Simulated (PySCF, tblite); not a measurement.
Isomers of C7H12OSSi. Computed values, GFN2-xTB/tblite, gas phase, harmonic and unscaled. The method is semi-empirical: single wavenumbers can be off by several per cent or more. Modes of hydrogen on silicon and sulfur can be 10 to 20 % off. One conformer each.

Electronic energies: PBE0/pcSseg-1 single points on the GFN2-xTB geometries (PySCF, gas phase).

```csv
SMILES,"electronic energy, lowest = 0 (kcal/mol)"
C#C/C=C(/[SiH](C)C)[S@@](C)=O,95.7
C=C(C)/C=C/[Si@H]1OCCS1,1.0
O=CCC1=C(CCS)[SiH2]C1,48.8
C=C1[C@@H](C2CC2)CS[Si@@H]1O,0.0
COC1=C[C@@H](C(C)=S)[SiH2]C1,42.0
```

**Question.** How do GFN2-xTB zero-point energies change the relative energies?

**Answer.** 
```tsv
SMILES	ZPE (kcal/mol)	of it from modes above 1550 cm⁻¹	electronic (kcal/mol)	with ZPE, lowest = 0 (kcal/mol)	lowest mode (cm⁻¹)	rings
C=C1[C@@H](C2CC2)CS[Si@@H]1O	108.2	54.6	0.0	0.0	43	2
C=C(C)/C=C/[Si@H]1OCCS1	107.7	55.6	1.0	0.5	22	1
COC1=C[C@@H](C(C)=S)[SiH2]C1	105.5	51.8	42.0	39.3	36	1
O=CCC1=C(CCS)[SiH2]C1	103.3	52.8	48.8	43.8	29	1
C#C/C=C(/[SiH](C)C)[S@@](C)=O	102.9	57.1	95.7	90.3	47	0
```

The zero-point energies span 5.3 kcal/mol, from `C#C/C=C(/[SiH](C)C)[S@@](C)=O` to `C=C1[C@@H](C2CC2)CS[Si@@H]1O`. The order is unchanged.

**Question.** And how do the electronic energies of GFN2-xTB itself compare?

**Answer.** `C=C1[C@@H](C2CC2)CS[Si@@H]1O` 0.0; `C=C(C)/C=C/[Si@H]1OCCS1` 4.3; `COC1=C[C@@H](C(C)=S)[SiH2]C1` 39.6; `O=CCC1=C(CCS)[SiH2]C1` 62.2; `C#C/C=C(/[SiH](C)C)[S@@](C)=O` 98.4 kcal/mol, lowest = 0. Against the energies above, taken from the same isomer `C=C1[C@@H](C2CC2)CS[Si@@H]1O`, the largest difference is 13.4 kcal/mol.

**Question.** What do entropy and thermal enthalpy add at 298.15 K and 1 bar (rigid rotor, harmonic oscillator, one conformer each)?

**Answer.** 
```json
{"SMILES": "C=C1[C@@H](C2CC2)CS[Si@@H]1O", "point group": "C1", "symmetry number": "1", "S (cal/(mol K))": "107.7", "H − H(0) (kcal/mol)": "8.01", "ZPE + H − H(0) − TS (kcal/mol)": "84.1"}
{"SMILES": "COC1=C[C@@H](C(C)=S)[SiH2]C1", "point group": "C1", "symmetry number": "1", "S (cal/(mol K))": "111.2", "H − H(0) (kcal/mol)": "8.35", "ZPE + H − H(0) − TS (kcal/mol)": "80.7"}
{"SMILES": "O=CCC1=C(CCS)[SiH2]C1", "point group": "C1", "symmetry number": "1", "S (cal/(mol K))": "112.8", "H − H(0) (kcal/mol)": "8.48", "ZPE + H − H(0) − TS (kcal/mol)": "78.1"}
{"SMILES": "C#C/C=C(/[SiH](C)C)[S@@](C)=O", "point group": "C1", "symmetry number": "1", "S (cal/(mol K))": "122.0", "H − H(0) (kcal/mol)": "10.00", "ZPE + H − H(0) − TS (kcal/mol)": "76.5"}
```

Not tabulated: `C=C(C)/C=C/[Si@H]1OCCS1` (lowest mode only 22 cm⁻¹).

Wall time of the runs with 22 atoms in the input: PBE0/pcSseg-1 NMR shielding in PySCF (5 runs), 2 to 2.2 min each. They ran on one thread of Arm Neoverse N1. The hosts were shared with other jobs, which can slow a run.
